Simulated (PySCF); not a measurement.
## Distorted geometries of ReO3(CN)

ReO3(CN) (singlet). PySCF 2.14.0, RKS B3LYP, Re def2-SVP with ECP60, O def2-SVP, C def2-SVP, N def2-SVP; non-relativistic Hamiltonian with scalar-relativistic core potentials where named; density fitting; no spin-orbit coupling. Relaxed geometry:

```xyz
6

Re    0.0000   -0.0954   -0.2385
O     1.4044    0.0788   -1.1862
O     0.0000    0.9990    1.0667
O    -1.4044    0.0788   -1.1862
C     0.0000   -2.0018    0.5383
N     0.0000   -3.0789    0.9797
```

**Question.** Order these distorted geometries by energy above the relaxed one, lowest first.
A.
```xyz
6

Re    0.0112   -0.0916   -0.2393
O     1.4239    0.0274   -1.2028
O    -0.0047    1.1065    1.0884
O    -1.4642    0.0487   -1.2025
C     0.0391   -2.0194    0.5237
N    -0.0052   -3.0912    1.0063
```
B.
```xyz
6

Re    0.1838    0.0978   -0.1336
O     1.2873    0.1423   -1.2414
O     0.0031    1.0180    0.8605
O    -1.4748   -0.0161   -1.1329
C    -0.2006   -2.0504    0.6298
N     0.2013   -3.2111    0.9914
```
C.
```xyz
6

Re    0.1020   -0.0694   -0.2143
O     1.3317    0.0999   -1.2540
O    -0.0781    0.9335    1.1138
O    -1.4035   -0.0217   -1.1253
C    -0.0183   -1.9840    0.5343
N     0.0663   -2.9779    0.9193
```

**Answer.** A (0.33 eV), C (1.25 eV), B (9.78 eV).

**Question.** Which forces (eV/Å) act in the one that lies 9.78 eV up?

**Answer.** 
```
Re  -13.16 -40.24 -29.22
O    11.23   2.51  -8.43
O    -4.08  34.53  34.94
O     4.88   0.93   3.14
C     4.43  -6.23   2.21
N    -3.29   8.50  -2.65
```
Forces carry noise of the integration grid, about 0.01 to 0.03 eV/Å.

Cost: 4 timed runs behind this (inputs of 6 atoms) took 3.1 to 74 s of wall time each, on 2 threads of Intel Xeon 6975P-C (Granite Rapids). The hosts were shared, so the times are rough.
